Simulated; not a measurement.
The numbers below are computed, except where a source is named.
Correlation energies from several functionals, in hartree. Species: Sn3+ [Kr] 4d10 5s1; Mn [Ar] 3d5 4s2; Ru3+ [Kr] 4d5. Code: a radial shooting solver on a logarithmic mesh with Libxc functionals. Model: non-relativistic Kohn-Sham, r2SCAN, spin-polarised, spherical densities, point nucleus; meta-GGA in the generalised Kohn-Sham scheme. Every spin shell is full or empty, so the densities are truly spherical. Functionals are evaluated on that one density, not self-consistently.

functional     Sn3+       Mn     Ru3+
PW92        -4.6210  -2.0520  -3.9157
Wigner      -2.5169  -1.2113  -2.1032
Chachiyo    -4.5615  -2.0116  -3.8583
LYP         -2.4344  -1.0837  -2.0491
P86         -2.9060  -1.1918  -2.4196
AM05        -4.3088  -1.8797  -3.6413
OP (B88)    -2.3729  -1.0363  -1.9861
TPSS        -2.5700  -1.0472  -2.1387
SCAN        -2.5517  -1.0570  -2.1204
B95         -3.1448  -1.2334  -2.5965

Time and hardware: 3 timed runs behind this took 0.26 to 0.3 s of wall time each, on one thread (processor not recorded).
